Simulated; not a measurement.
Total energies of cis-[FeBr2(NCMe)4]+ (C8H12Br2FeN4⁺) from the program at PBE-D4/def2-TZVP, gas phase (1 Eh = 27.2114 eV = 2625.5 kJ/mol). The reference geometry is relaxed at PBE-D4/def2-SVP.

```tsv
state	geometry	energy (Eh)
charge 1 sextet	reference	-6941.57367
charge 2 quintet	reference	-6941.17495
charge 0 quintet	reference	-6941.76160
charge 1 doublet	relaxed at PBE-D4/def2-SVP	-6941.58403
charge 1 quartet	relaxed at PBE-D4/def2-SVP	-6941.56285
```

Single mean-field runs in def2-TZVP are fitted with def2-universal-jkfit.

Other spin states of the ions weren't run at this level and may lie lower.

(1) Work out the vertical ionisation energy to the quintet.

(2) Work out the vertical electron affinity, to the quintet.

(3) Give the fundamental gap IE − EA, the Mulliken electronegativity (IE + EA)/2 and the hardness (IE − EA)/2.

(4) Which of the charge 1 states is lowest, and how far above it are the others?

(1) E(charge 2 quintet) − E(charge 1 sextet) = -6941.17495 − (-6941.57367) = 0.39872 Eh = 10.85 eV. For comparison, −ε of the highest occupied level of the spin that leaves is 8.40 eV at this level, 2.45 eV less.

(2) E(charge 1 sextet) − E(charge 0 quintet) = -6941.57367 − (-6941.76160) = 0.18793 Eh = 5.11 eV.

(3) From the values in Eh: IE − EA = 0.39872 − 0.18793 = 0.21079 Eh = 5.74 eV; (IE + EA)/2 = 7.98 eV; (IE − EA)/2 = 2.87 eV.

(4) The doublet. sextet: -6941.57367 − (-6941.58403) = 0.01036 Eh = 27.2 kJ/mol; quartet: -6941.56285 − (-6941.58403) = 0.02118 Eh = 55.6 kJ/mol.

At PBE-D4/def2-TZVP the charge 2 quintet is spin-contaminated (final ⟨S²⟩ up to 6.15, 6.00 for a pure state).

Cost: 5 timed runs behind this (PBE-D4/def2-TZVP single point; inputs of 27 atoms) needed 11 to 15 s of wall time each (median 13 s), on 8 threads of Intel Xeon 6975P-C. Launch command: `dft run in.yaml --threads 8 --pin off --events-out ev --progress --plain --max-ram 19148MiB`. The hosts were shared with other jobs. The program was a development build.
